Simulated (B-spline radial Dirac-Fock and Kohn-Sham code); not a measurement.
**Subshell cross sections of Pt⁴⁺, photon energy 11000 eV**

System: platinum as Pt⁴⁺, configuration [Xe] 4f14 5d6.

Level of theory: Dirac-Hartree-Slater photoionisation with all multipoles and Dirac-Fock thresholds; a radial finite-basis atomic code. The asymmetry parameter β is from the dipole term alone. Kinetic energies are from the vacuum level. Open shells are spread statistically over j, without multiplet splitting.

```
subshell  electrons  binding (eV)  kinetic (eV)  σ (kb)     β
      3s          2        3367.9        7632.1    3.42  1.94
   3p1/2          2        3095.1        7904.9    4.15  1.56
   3p3/2          4        2715.1        8284.9       ?     ?
   3d3/2          4        2266.6        8733.4    3.14  1.20
   3d5/2          6        2186.2        8813.8    4.07  1.08
      4s          2         794.8       10205.2   0.910  1.94
   4p1/2          2         678.7       10321.3   0.977  1.57
   4p3/2          4         587.9       10412.1    1.59  1.70
   4d3/2          4         397.6       10602.4   0.655  1.18
   4d5/2          6         380.7       10619.3   0.841  1.04
   4f5/2          6         135.9       10864.1  0.0518  0.67
   4f7/2          8         132.6       10867.4  0.0626  0.64
      5s          2         168.1       10831.9   0.186  1.94
   5p1/2          2         128.3       10871.7   0.174  1.57
   5p3/2          4         112.9       10887.1   0.274  1.70
   5d3/2        2.4         59.69       10940.3  0.0449  1.18
   5d5/2        3.6         57.95       10942.1  0.0569  1.03
```

Problem. What are σ and β for 3p3/2?

Solution. σ = 6.93 kb, the largest of all subshells and 25 % of the total, and β = 1.69.

Run: 8.3 s of CPU time on 1 thread of Neoverse-N1 (shared host), peak memory 0.40 GiB.

Values without a named source are computed, but for edge energies of neutral atoms, which are taken from tables.
